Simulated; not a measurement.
Valence configurations of U3+ (all share [Rn]). All-electron calculation, Dirac Kohn-Sham, PBE, spin-unpolarised, spherical densities, finite nucleus; open shells fill j = l - 1/2 first; Fermi nuclear charge, rms radius 5.8571 fm. Program: a radial shooting solver on a logarithmic mesh with Libxc functionals. Energies are relative to 5f3; eigenvalues in eV.

valence,E (eV),e(5f5/2),e(6d3/2),e(7p1/2),e(7s1/2)
5f3,0.000,-25.846,-,-,-
5f2 6d1,4.218,-29.325,-24.051,-,-
5f2.5 7p0.5,4.753,-28.915,-,-18.351,-
5f2 7s1,5.829,-31.289,-,-,-23.599
5f0.5 7s2 7p0.5,24.579,-40.618,-,-21.210,-26.493
5f2.5 7s0.5,2.459,-28.506,-,-,-22.701
6d1 7s2,25.722,-,-29.693,-,-26.129
5f2.5 6d0.5,1.850,-27.555,-23.348,-,-
7s2 7p1,34.943,-,-,-22.073,-27.543
5f0.5 6d2.5,14.703,-34.927,-26.153,-,-

NIST lists [Rn] 5f3 as the ground configuration; this level of theory agrees among the configurations tried. The energies are those of spherical spin-averaged densities, not of single terms.

Run times: 10 timed runs behind this took 0.19 to 0.22 s of wall time each (median 0.2 s), on one thread (processor not recorded).
